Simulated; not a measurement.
Calculated with an electronic-structure code (gas phase, PBE0-D4/def2-TZVP geometries, no zero-point term in ΔE). CCSD(T)/CBS is the MP2 limit (def2-TZVPP, def2-QZVPP) plus CCSD(T) − MP2 in def2-TZVPP, frozen cores. This one scheme is used for every species. Functionals use def2-TZVPP. HSE06 is defined as in plane-wave codes. One conformer a species, not always the lowest.

Reaction (formal exchange of groups at the Si–B bond): `OB[SiH]1SS1` + CH₄ → `C[SiH]1SS1` + `BO`

`OB[SiH]1SS1`:

Z-matrix (Å, degrees):
```
Si
B 1 2.011
S 1 2.113 2 113.9
S 1 2.113 2 113.9 3 -66.9
H 1 1.483 2 121.9 3 146.6
O 2 1.347 1 119.5 3 -146.6
H 2 1.200 1 118.8 3 33.4
H 6 0.962 2 114.0 1 180.0
```

CH₄:

Z-matrix (Å, degrees):
```
C
H 1 1.090
H 1 1.090 2 109.5
H 1 1.090 2 109.5 3 -120.0
H 1 1.090 2 109.5 3 120.0
```

`C[SiH]1SS1`:

Z-matrix (Å, degrees):
```
C
Si 1 1.850
H 1 1.093 2 110.3
H 1 1.093 2 110.3 3 119.3
H 1 1.091 2 109.9 3 -120.3
S 2 2.100 1 119.7 3 156.8
S 2 2.100 1 119.7 3 84.5
H 2 1.479 1 113.9 3 -59.4
```

`BO`:

Z-matrix (Å, degrees):
```
B
O 1 1.348
H 1 1.196 2 116.8
H 1 1.202 2 120.7 3 -180.0
H 2 0.961 1 113.5 3 180.0
```

```tsv
level	ΔE (kJ/mol)
HSE06	-6.3
LC-ωPBE	-13.1
CCSD/def2-SVP	-9.5
HF/def2-QZVPP	-22.0
```

**Question.** What does CCSD(T)/CBS give? (Estimate.)

**Answer.** Computed: -12.6 kJ/mol. The listed levels differ from it by 6.3, -0.5, 3.1, -9.4 kJ/mol.

Largest T1 diagnostic among the species: 0.015.

At CCSD(T), def2-SVP lies +4.8 kJ/mol from the extrapolated value and def2-TZVPP +0.3 kJ/mol. From BLYP to BHLYP (50 % exact exchange), in def2-TZVPP and without D4, ΔE moves by −10.9 kJ/mol. In def2-TZVPP, CCSD(T) changes the Hartree–Fock value by +8.7 kJ/mol (the triples alone add +1.9 kJ/mol) and MP2 changes it by +3.8 kJ/mol.

CCSD(T)/CBS has its own doubt, a few kJ/mol and more with outer-core shells, so smaller differences from it don't rank the levels.

Wall-clock times of runs on species here (5 to 8 atoms): CCSD(T)/def2-SVP single point (4 runs), 0.2 to 4 s each; PBE0-D4/def2-TZVPP single point (4 runs), 0.25 to 4.4 s each; PBE0-D4/def2-TZVP relaxation (4 runs), 0.85 to 56 s each; CCSD(T)/def2-QZVPP single point (2 runs), 4.8 to 37 s each; CCSD(T)/def2-TZVPP single point (4 runs), 0.55 s to 2 min each; PBE0-D4/def2-TZVP vibrational analysis (4 runs), 1.7 s to 2.7 min each. They ran on 2 threads of Arm Neoverse V2 (where recorded). Some hosts were shared with other jobs. The program was a development build.
